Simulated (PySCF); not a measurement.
**SnAt⁺ at RHF**

Computed with RHF; Sn cc-pVDZ-PP with ECP28, At cc-pVDZ-PP with ECP60; scalar-relativistic core potentials (PySCF 2.14).

| Property | Result |
| --- | --- |
| state | ¹Σ⁺ (singlet), closed shell |
| bond length | 2.700 Å |
| harmonic wavenumber | 211 cm⁻¹ |
| force constant | 1.99 mdyn/Å |
| rotational constant Be | 0.03030 cm⁻¹ |
| anharmonicity ωexe | 0.286 cm⁻¹ |
| vibration–rotation constant αe | 5.84e-05 cm⁻¹ |
| HOMO–LUMO gap | 9.08 eV |
| bond order (Mayer) | 1.55 |
| dipole moment (positive dipole points towards At; it is taken about the centre of mass and depends on that origin) | -6.16 D |

These are scalar-relativistic numbers at best; spin–orbit coupling would shift them, the dissociation energy most. Hartree–Fock leaves out correlation, which carries a large part of most bond energies and some tenths to 1 eV of ionisation energies.
